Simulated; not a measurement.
The numbers below are computed, except where a source is named.
Species: Se II. Configuration: [Ar] 3d8 4s2 4p5 (not the ground configuration).

Level of theory: Dirac Kohn-Sham, BLYP, spin-unpolarised, spherical densities, point nucleus; open shells fill j = l - 1/2 first (a radial shooting solver on a logarithmic mesh with Libxc functionals).

Energy parts (eV):
total: -66011.599
kinetic: 67609.823
electron-nucleus: -158351.137
Hartree: 27090.211
exchange-correlation: -2360.496

Orbitals (lengths in bohr, moments of r in powers of bohr; r(max) is where P^2 peaks):
1s1/2: occ. 2; eigenvalue (eV) -12544.31; <r^4> 0.00001763; r(max) 0.02880; small-component weight 1.52e-02
2s1/2: occ. 2; eigenvalue (eV) -1650.253; <r^4> 0.003539; r(max) 0.1646; small-component weight 2.98e-03
2p1/2: occ. 2; eigenvalue (eV) -1484.922; <r^4> 0.002451; r(max) 0.1296; small-component weight 2.97e-03
2p3/2: occ. 4; eigenvalue (eV) -1443.165; <r^4> 0.002639; r(max) 0.1327; small-component weight 2.91e-03
3s1/2: occ. 2; eigenvalue (eV) -248.9844; <r^4> 0.2118; r(max) 0.4984; small-component weight 7.33e-04
3p1/2: occ. 2; eigenvalue (eV) -192.3125; <r^4> 0.2406; r(max) 0.4894; small-component weight 6.85e-04
3p3/2: occ. 4; eigenvalue (eV) -186.1306; <r^4> 0.2570; r(max) 0.4976; small-component weight 6.68e-04
3d3/2: occ. 4; eigenvalue (eV) -88.5634; <r^4> 0.3751; r(max) 0.4389; small-component weight 5.59e-04
3d5/2: occ. 4; eigenvalue (eV) -87.5639; <r^4> 0.3837; r(max) 0.4413; small-component weight 5.55e-04
4s1/2: occ. 2; eigenvalue (eV) -32.0771; <r^4> 13.55; r(max) 1.393; small-component weight 1.28e-04
4p1/2: occ. 2; eigenvalue (eV) -19.2696; <r^4> 27.75; r(max) 1.562; small-component weight 9.52e-05
4p3/2: occ. 3; eigenvalue (eV) -18.6611; <r^4> 29.85; r(max) 1.589; small-component weight 9.22e-05

The highest occupied level is 4p3/2 at -18.661 eV. The density falls to 0.001 e/bohr^3 at r = 3.82 bohr.

Timing: the calculation behind this needed 0.12 s of wall time on one thread (processor not recorded).
